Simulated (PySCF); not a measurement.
In2(mu-F)2(Me)4 (C4H12F2In2), SMILES [CH3][In]([CH3])[F].[CH3][In]([CH3])[F] (of the two monomers; the molecule is their bridged dimer), neutral, multiplicity 1.

Coordinates come from a PBE0-D3(BJ)/def2-SVP optimisation. The isomer is the one that the SMILES or the coordinates give; other isomers of the formula were not compared. The def2 effective core potentials stand for the cores of In; spin–orbit coupling is left out.

Two levels are set side by side: PBE/def2-SVP (PySCF) and M06-2X/def2-SVP (PySCF). Same geometry, gas phase. Differences are taken from unrounded values.

```tsv
quantity	M06-2X	PBE	PBE minus M06-2X
orbital gap (eV)	9.09	5.45	-3.64
highest occupied level (eV)	-8.49	-6.14	2.34
lowest empty level (eV)	0.60	-0.69	-1.29
mean polarisability (bohr³)	101.1	109.3	8.2
```

PBE's occupied levels lie high since its potential decays too fast outside the molecule; exact exchange lowers them and widens the gap. PBE's more diffuse valence density responds more strongly to a field. Differences between two approximate levels are no errors against the true value.

Rough cost on one machine, each run with all the roots and properties that it gave: M06-2X against PBE about 3 times.
